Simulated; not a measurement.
A set of 12 reactions (group exchange), with CCSD(T)/CBS values in kJ/mol:

| reaction | ΔE |
| --- | --- |
| `BCB(B)F` + `CBOC` → `BB(C)OC` + `BB(C)F` | 47.0 |
| `F[SiH2][SbH2]` + `NC[SiH3]` → `N[CH]([SiH3])[SbH2]` + `F[SiH3]` | 49.3 |
| `F[CH2][SnH3]` + `CCCCS` → `SC[CH2][SnH3]` + `CCCF` | -29.2 |
| `O=[CH][GeH2][Cl]` + `[AlH3]` → `O=[CH][GeH2][AlH2]` + HCl | 35.0 |
| `C=C[Se]CC` + BH₃ → `B[Se]CC` + `C=C` | -136.2 |
| `O[Si](O)(O)F` + `F[SiH3]` → `O[Si](O)(F)[SiH2]F` + H₂O | 134.7 |
| `C[Se][SiH2]O` + SiH₄ → `O[SiH2][Se][SiH3]` + CH₄ | -124.8 |
| `CB(C)Cl` + CH₃OH → `CB(C)CO` + HCl | 100.9 |
| `C[O][Sc]([Cl])[Cl]` + `[SiH3][SiH]1[CH2][AlH]1` → `C[C@@H]1[AlH][Si@H]1[SiH3]` + `[OH][Sc]([Cl])[Cl]` | -32.4 |
| `Cl[BH][ZnH]` + `C[SiH3]` → `C[SiH2][BH][ZnH]` + HCl | 111.1 |
| `B[SiH](C)C#C` + CH₃OH → `B[SiH](C)CO` + `C#C` | 58.4 |
| `CC(C)CC(C)(C)C` + `CC(=O)CC(C)=O` → `CC(=O)C(C(C)=O)C(C)C` + `CC(C)(C)C` | -20.7 |

Computed with an electronic-structure code on PBE0-D4/def2-TZVP structures; ΔE is electronic, products minus reactants. CCSD(T)/CBS is the MP2 limit (def2-TZVPP, def2-QZVPP) plus CCSD(T) − MP2 in def2-TZVPP, frozen cores. This one scheme is used for every species. Functionals use def2-TZVPP. B3LYP here is the variant with VWN-RPA as its local correlation; programs differ in this. Elements past krypton have def2 core potentials. For Ge, Sb, Sc, Se, Sn outer-core shells are correlated without core-valence functions, which leaves a few kJ/mol of doubt a bond. Scalar relativity is left out up to krypton. Each species was taken in one conformer, which may not be the lowest.

Problem. Give the mean, mean absolute and largest difference (level minus CCSD(T)/CBS, kJ/mol) for: B3LYP-D4, ωB97X-V, ωB97M-V, B2PLYP, r2SCAN, PBE0, B3LYP, MP2/def2-TZVPP, SCS-MP2/def2-TZVPP, CCSD(T)/def2-TZVPP, HF/def2-QZVPP, MP2/def2-QZVPP, MP2/CBS(def2), CCSD/CBS(def2). (Best estimate.)

Solution. Computed: 
```
             level  mean  mean absolute  largest
          B3LYP-D4   2.2            3.4      6.1
           ωB97X-V   2.5            3.8      9.9
           ωB97M-V   2.5            3.3      8.8
            B2PLYP   4.4            4.4      8.0
            r2SCAN   1.5            2.5     10.2
              PBE0   0.7            4.2     17.4
             B3LYP   4.9            5.5     14.3
    MP2/def2-TZVPP   2.4            5.6     10.4
SCS-MP2/def2-TZVPP   4.4            6.0     12.7
CCSD(T)/def2-TZVPP   1.0            1.8      6.4
     HF/def2-QZVPP  11.9           11.9     31.1
    MP2/def2-QZVPP   2.0            5.3      7.9
     MP2/CBS(def2)   1.4            5.1      7.9
    CCSD/CBS(def2)   1.0            1.2      3.9
```

The largest T1 diagnostic in the set is 0.015, for `Cl[BH][ZnH]` (customary mark 0.02).

CCSD(T)/CBS is a level of theory with its own doubt, and the functionals carry their triple-zeta basis error, so these figures describe this set and don't rank the functionals.

Wall times of runs on species here (2 to 26 atoms): PBE0-D4/def2-TZVPP single point (44 runs), 0.2 to 15 s each on 2 to 6 threads, plus one NVIDIA H100 GPU for 5 of the runs; B97M-V/def2-TZVPP single point (31 runs), 0.55 to 17 s each on 2 to 6 threads, plus one NVIDIA H100 GPU for 2 of the runs; wB97X-V/def2-TZVPP single point (44 runs), 0.5 to 14 s each on 2 to 6 threads, plus one NVIDIA H100 GPU for 5 of the runs; wB97M-V/def2-TZVPP single point (44 runs), 0.55 to 20 s each on 2 to 6 threads, plus one NVIDIA H100 GPU for 5 of the runs; PBE0-D4/def2-TZVP relaxation (43 runs), 0.65 s to 1.9 min each on 2 to 6 threads, plus one NVIDIA H100 GPU for 5 of the runs; PBE0-D4/def2-TZVP vibrational analysis (29 runs), 0.8 s to 4.7 min each on 2 to 4 threads. They ran on various AMD EPYC, Arm Neoverse and Intel Xeon processors (where recorded). Some hosts and some GPUs were shared with other jobs. The program was a development build.
